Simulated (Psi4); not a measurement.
Input for Psi4:
```
memory 2 GB

molecule mol {
0 2
O     0.006033    1.399451    0.105213
C    -0.010526    0.017375    0.172694
H     0.916916    1.708660    0.146016
C    -1.341028   -0.598369   -0.069271
C     1.245830   -0.727813   -0.109824
H    -1.499287   -0.833974   -1.129629
H     1.488778   -0.745192   -1.182505
H    -2.119394    0.093631    0.240890
H     2.093956   -0.279398    0.411106
H    -1.439535   -1.527007    0.491629
H     1.144644   -1.759483    0.219189
}

set {
  basis 6-31g*
  reference uhf
  stability_analysis follow
  scf_type pk
}

energy('scf')
print_variables()
```

Question: Estimate the dipole moment that HF/6-31G* (Psi4) returns for this input.

Answer: 1.70 D

Question: What is the computed nuclear repulsion energy (HF/6-31G*)?

Answer: 125.8726 Eh

Question: Estimate the number of basis functions that HF/6-31G* returns for this input.

Answer: 74

Only the dipole moment depends on the SCF state. The stability analysis found this UHF solution stable (lowest eigenvalue 0.24, positive), so it is a local minimum.
